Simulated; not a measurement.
Values are calculated unless marked as measured or tabulated.
All-electron atom: Xe3+ in [Kr] 4d10 5s2 5p3 (the NIST ground configuration). Level of theory: scalar-relativistic Kohn-Sham, PBEsol, spin-unpolarised, spherical densities, finite nucleus; Fermi nuclear charge, rms radius 4.7859 fm (a radial shooting solver on a logarithmic mesh with Libxc functionals).

Normalised radial functions P(r) = r R(r), r in bohr:

```
   r/bohr * 3p, o 3d, + 5p (the largest magnitude, 1.97, reaches the edge; | marks zero, & curves that meet)
 0.001628                             &
 0.002155                             &
 0.002851                             &
 0.003772                             &
 0.004991                             &*
 0.006604                             &*
 0.008737                             & *
  0.01156                             &  *
   0.0153                             o+  *
   0.0204                             o+    *
  0.02699                             |o+      *
  0.03572                             | &         *
  0.04726                             | +o           *
  0.06253                             |  +  o         *
  0.08273                             | +       o  *
   0.1095                             +    *          o
   0.1448                      *    + |                    o
   0.1916         *                +  |                         o
   0.2536  *                       +  |                         o
   0.3355    *                       +|                    o
   0.4439             *               |  +          o
   0.5873                      *      |     +o
   0.7771                           * | o+
    1.028                          +  &
    1.361                    +        &
      1.8                  +          &
    2.382                    +        &
    3.151                        +    &
     4.17                           + &
    5.517                             &
```

3p: eigenvalue -950.40 eV, 1 radial node at r = 0.124 bohr, <r> = 0.305 bohr, 90 % of the charge inside 0.457 bohr. 3d: eigenvalue -687.59 eV, 0 radial nodes, <r> = 0.281 bohr, 90 % of the charge inside 0.441 bohr. 5p: eigenvalue -36.995 eV, 3 radial nodes at r = 0.117, 0.351, 0.918 bohr, <r> = 2.01 bohr, 90 % of the charge inside 2.89 bohr.

The run behind this took 0.14 s of wall time on one thread (processor not recorded).
